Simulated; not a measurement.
Consider the substitution at a C–Si bond: `N[SiH2]C1O[SiH2]1` + H–F → `FC1O[SiH2]1` + `N[SiH3]`.

Calculated with an electronic-structure code (gas phase, PBE0-D4/def2-TZVP geometries, no zero-point term in ΔE). CBS: MP2 limit from def2 TZ/QZ plus the TZ coupled-cluster correction, frozen cores. This one scheme is used for every species. DFT in def2-TZVPP. HSE06 is defined as in plane-wave codes. Each species was taken in one conformer, which may not be the lowest.

`N[SiH2]C1O[SiH2]1`:

Cartesian coordinates in Å:
```
N 2.070 1.020 -0.622
Si 0.383 0.739 -0.773
C -0.291 -0.822 0.000
O -0.201 -0.830 1.500
Si -1.788 -0.844 1.019
H 2.461 1.195 0.290
H 2.718 0.503 -1.194
H 0.069 0.674 -2.226
H -0.321 1.869 -0.112
H 0.025 -1.780 -0.418
H -2.586 0.372 1.281
H -2.538 -2.096 1.256
```

H–F:

Z-matrix (Å, degrees):
```
F
H 1 0.920
```

`FC1O[SiH2]1`:

Cartesian coordinates in Å:
```
F -0.032 -1.870 0.612
C 0.083 -0.522 0.743
O 1.181 0.005 0.018
Si -0.240 0.584 -0.665
H 0.094 -0.264 1.802
H -0.604 0.032 -1.985
H -0.482 2.036 -0.526
```

`N[SiH3]`:

Z-matrix (Å, degrees):
```
Si
N 1 1.720
H 1 1.486 2 107.9
H 1 1.494 2 116.0 3 -120.3
H 1 1.486 2 107.9 3 119.4
H 2 1.007 1 119.6 3 -168.6
H 2 1.007 1 119.6 3 49.2
```

Q: Is it downhill or uphill in electronic energy at CCSD(T)/CBS, and by how much? (Best estimate.)

A: Computed: Uphill: ΔE = +0.85 eV.

Q: What do these levels give: PBE-D4, BLYP-D4, ωB97X-V, BLYP, HSE06, CCSD/CBS(def2)? (An estimate is asked.)

A: The calculation gave: PBE-D4 0.66, BLYP-D4 0.64, ωB97X-V 0.63, BLYP 0.48, HSE06 0.64, CCSD/CBS(def2) 0.82 eV.

Largest T1 diagnostic among the species: 0.015.

From r2SCAN to r2SCAN0 (25 % exact exchange), in def2-TZVPP and without D4, ΔE moves by +0.04 eV. The D4 term adds +0.12 eV with B3LYP and +0.07 eV with PBE0; it sums over pairs of atoms, weighted by their polarisabilities, and B3LYP, whose exchange is more repulsive, gets the larger term.

B3LYP here is the variant with VWN-RPA as its local correlation; programs differ in this.

Wall times of runs on species here (2 to 12 atoms): BLYP-D4/def2-TZVPP single point (4 runs), 0.15 to 2.5 s each; PBE-D4/def2-TZVPP single point (4 runs), 0.2 to 2.4 s each; PBE0-D4/def2-TZVPP single point (4 runs), 0.15 to 3 s each; PBE0-D4/def2-TZVP relaxation (4 runs), 0.76 to 34 s each; CCSD(T)/def2-TZVPP single point (4 runs), 0.25 s to 2.6 min each; PBE0-D4/def2-TZVP vibrational analysis (4 runs), 1.2 s to 10 min each. They ran on 2 to 4 threads of Arm Neoverse V1 or Arm Neoverse V2 (where recorded). Some hosts were shared with other jobs. The program was a development build.
